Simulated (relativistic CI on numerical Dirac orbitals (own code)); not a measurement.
# Sensitivity of the levels of Fr63+ to α and to the nuclear radius

Method of calculation: Dirac-Coulomb-Breit CI, KLI orbitals optimised for each configuration, derivatives by finite differences, unscaled Slater integrals, QED left out (own radial code, finite nucleus).

Configuration list (outside the closed core [Ne]): 3s²3p⁶3d⁶, 3s²3p⁵3d⁷, 3s²3p⁴3d⁸, 3s3p⁶3d⁷, 3p⁶3d⁸, 3s3p⁵3d⁸, 3s²3p⁶3d⁵4s, 3s²3p⁶3d⁵4p. Levels of other configurations are missing.

With x = (α/α₀)² − 1 an excitation energy changes as ω = ω₀ + qx; K = 2q/ω₀ is the relative enhancement. Terms are leading LS components, so labels can repeat. The field-shift factor is F = δν/δ⟨r²⟩ for the transition from the lowest level.

Lowest level 3s²3p⁶3d⁶ ³F4.

| Level | ω₀ (cm⁻¹) | q (cm⁻¹) | F (GHz/fm²) |
| --- | --- | --- | --- |
| 3s²3p⁶3d⁶ ³P2 | 83394 | 15910 | -0.696 |
| 3s²3p⁶3d⁶ ³P0 | 282019 | 53960 | 4.42 |
| 3s²3p⁶3d⁶ ⁵D3 | 1152554 | 1.263e+06 | 64.3 |
| 3s²3p⁶3d⁶ ⁵D4 | 1156302 | 1.243e+06 | 64.3 |
| 3s²3p⁶3d⁶ ⁵D1 | 1203597 | 1.272e+06 | 64.7 |
| 3s²3p⁶3d⁶ ³H6 | 1230043 | 1.217e+06 | 65 |
| 3s²3p⁶3d⁶ ³G5 | 1233319 | 1.229e+06 | 64.7 |
| 3s²3p⁶3d⁶ ³F2 | 1309282 | 1.253e+06 | 63.4 |
| 3s²3p⁶3d⁶ ³D3 | 1324788 | 1.25e+06 | 65.2 |
| 3s²3p⁶3d⁶ ³P0 | 1411530 | 1.245e+06 | 65 |
| 3s²3p⁶3d⁶ ¹G4 | 1468044 | 1.258e+06 | 67.6 |
| 3s²3p⁶3d⁶ ³P1 | 1482448 | 1.28e+06 | 67 |
| 3s²3p⁶3d⁶ ¹D2 | 1486182 | 1.281e+06 | 67.6 |

At this charge energies of transitions that change n are usually good to better than 1 %, and those within a shell (Δn = 0) to a few per cent.

Which transition from the lowest level has the largest |K|?

3s²3p⁶3d⁶ ⁵D3 at 1152554 cm⁻¹, K = 2.19.
